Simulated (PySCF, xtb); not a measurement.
C₄H₄F₂O₂, SMILES C=C1OC(C(F)F)O1. One conformer was computed; it need not be the lowest.

Harmonic wavenumbers (cm⁻¹) from xtb 6.7.1 with GFN2-xTB at its own minimum, in rising order: 47, 94, 161, 327, 332, 387, 477, 528, 575, 686, 780, 804, 898, 1002, 1030, 1048, 1066, 1095, 1135, 1142, 1212, 1218, 1247, 1317, 1339, 1809, 2904, 2919, 3156, 3202.

Problem. What does B3LYP-D3(BJ)/def2-SVP (PySCF 2.14.0) give at its own minimum? (An estimate is asked for; the answer gives what the named calculation found.)

Solution. 77, 100, 180, 351, 359, 416, 510, 585, 654, 656, 760, 827, 894, 1013, 1035, 1105, 1146, 1147, 1172, 1175, 1314, 1333, 1381, 1385, 1464, 1811, 3065, 3089, 3189, 3298. Paired by order, the mean absolute difference is 55 cm⁻¹ and the zero-point energies are 48.5 and 50.7 kcal/mol.
